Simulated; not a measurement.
`CC[SiH2][SiH2]F` + `BO` → `OB[SiH2][SiH2]F` + ethane  (formal exchange of groups at the Si–C bond)

Computed with an electronic-structure code on PBE0-D4/def2-TZVP structures; ΔE is electronic, products minus reactants. CCSD(T)/CBS is the MP2 limit (def2-TZVPP, def2-QZVPP) plus CCSD(T) − MP2 in def2-TZVPP, frozen cores. This one scheme is used for every species. Functionals use def2-TZVPP. Each species was taken in one conformer, which may not be the lowest.

`CC[SiH2][SiH2]F`:

Cartesian coordinates in Å:
```
C -1.384 -1.830 -0.374
C -0.888 -0.390 -0.461
Si 0.727 -0.098 0.460
Si 1.434 2.131 0.314
F 0.283 3.100 0.890
H -1.559 -2.130 0.662
H -2.324 -1.961 -0.917
H -0.659 -2.529 -0.798
H -0.741 -0.096 -1.506
H -1.636 0.299 -0.056
H 1.815 -0.944 -0.114
H 0.578 -0.473 1.895
H 1.684 2.537 -1.096
H 2.670 2.385 1.102
```

`BO`:

```xyz
5

B    -0.044    0.034    0.417
O     0.259   -0.576   -0.746
H     0.101   -0.607    1.417
H    -0.441    1.168    0.429
H     0.125   -0.019   -1.517
```

`OB[SiH2][SiH2]F`:

Z-matrix (Å, degrees):
```
Si
B 1 2.047
Si 1 2.345 2 107.4
H 1 1.490 2 112.7 3 121.0
H 1 1.492 2 110.3 3 -118.7
O 2 1.344 1 122.5 3 12.6
H 2 1.200 1 121.2 3 -168.2
F 3 1.631 1 104.2 2 -17.6
H 3 1.486 1 113.8 2 97.7
H 3 1.485 1 116.4 2 -134.4
H 6 0.966 2 114.9 1 -1.3
```

`CC`:

Cartesian coordinates in Å:
```
C -0.755 -0.017 0.080
C 0.755 0.017 -0.080
H -1.122 -1.040 0.187
H -1.075 0.540 0.964
H -1.257 0.423 -0.785
H 1.122 1.040 -0.187
H 1.075 -0.541 -0.964
H 1.257 -0.423 0.785
```

Q: Is it downhill or uphill in electronic energy at CCSD(T)/CBS, and by how much? (An estimate is asked.)

A: The calculation gave: Nearly level: ΔE = +1.4 kJ/mol.

Q: What do these levels give: PBE-D4, ωB97M-V, B2PLYP, HF/def2-TZVPP, MP2/def2-TZVPP, CCSD/CBS(def2)? (An estimate is asked.)

A: The calculation gave: PBE-D4 -11.7, ωB97M-V 1.9, B2PLYP 0.4, HF/def2-TZVPP 10.9, MP2/def2-TZVPP 7.7, CCSD/CBS(def2) 3.1 kJ/mol.

Largest T1 diagnostic among the species: 0.014.

In def2-TZVPP, CCSD(T) changes the Hartree–Fock value by −10.4 kJ/mol (the triples alone add −1.8 kJ/mol) and MP2 changes it by −3.2 kJ/mol. From PBE to PBE0 (25 % exact exchange), in def2-TZVPP and without D4, ΔE moves by +5.1 kJ/mol.

Wall times of runs on species here (5 to 14 atoms): PBE-D4/def2-TZVPP single point (4 runs), 0.75 to 3.3 s each on 2 to 4 threads; B97M-V/def2-TZVPP single point (2 runs), 1.8 to 2.5 s each on 2 threads; wB97M-V/def2-TZVPP single point (4 runs), 2.7 to 16 s each on 2 to 4 threads; PBE0-D4/def2-TZVP relaxation (4 runs), 2.7 to 53 s each on 2 to 4 threads; MP2/def2-QZVPP single point (2 runs), 17 to 33 s each on 4 threads; CCSD(T)/def2-QZVPP single point (2 runs), 37 s to 4.8 min each on 2 threads. They ran on Arm Neoverse V1 or Arm Neoverse V2 (where recorded). Some hosts were shared, so the times are rough. The program was a development build.
